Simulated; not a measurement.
Cl₄Sn, triplet, at a GFN2-xTB geometry (such geometries of metal compounds can be far from the true shape) (a higher spin typed on purpose: for a closed-shell molecule this is an excited state) (all electrons, no relativity); the program with HF/3-21G.

A correct input:

Here is a job for the program.
Input:
```yaml
crystal:
  periodic: [false, false, false]
  atoms:
    - {symbol: Cl, position_ang: [-1.97670577, -0.92687362, -1.30496980]}
    - {symbol: Sn, position_ang: [0.00000000, -0.00000000, -0.00000000]}
    - {symbol: Cl, position_ang: [-0.34782266, 2.48534333, 0.41411896]}
    - {symbol: Cl, position_ang: [2.13586910, -0.34597088, -1.33707664]}
    - {symbol: Cl, position_ang: [0.18865933, -1.21249883, 2.22792748]}
basis:
  gaussian:
    orbitals: 3-21G.json
hamiltonian:
  xc: hf
magnetization: {spin_polarized: true, initial_magnetization: 2}
```
The basis file holds 3-21G in the JSON format of the Basis Set Exchange.

It converges to -7825.94551 Eh.

Edit:
```diff
 crystal:
-  periodic: [false, false, false]
   atoms:
```

**Question.** Predict the outcome of the edited job.

**Answer.** periodic was left out. The program stops before any SCF cycle: `Error: YAML parse error: error: line 2 column 3: crystal: missing field 'lattice' (a structure is typed as 'lattice' and 'atoms', a molecule's as 'atoms' in Å alone, or read from a run's directory, 'checkpoint')`.

Edit:
```diff
   xc: hf
+total_charge: 1
 magnetization: {spin_polarized: true, initial_magnetization: 2}
```

**Question.** What happens when this is run?

**Answer.** The charge was typed as 1. The program stops before any SCF cycle: `Error: a molecule whose nuclei and cores have a total charge of 118 cannot have a net charge of 1 together with 2 unpaired electrons`.
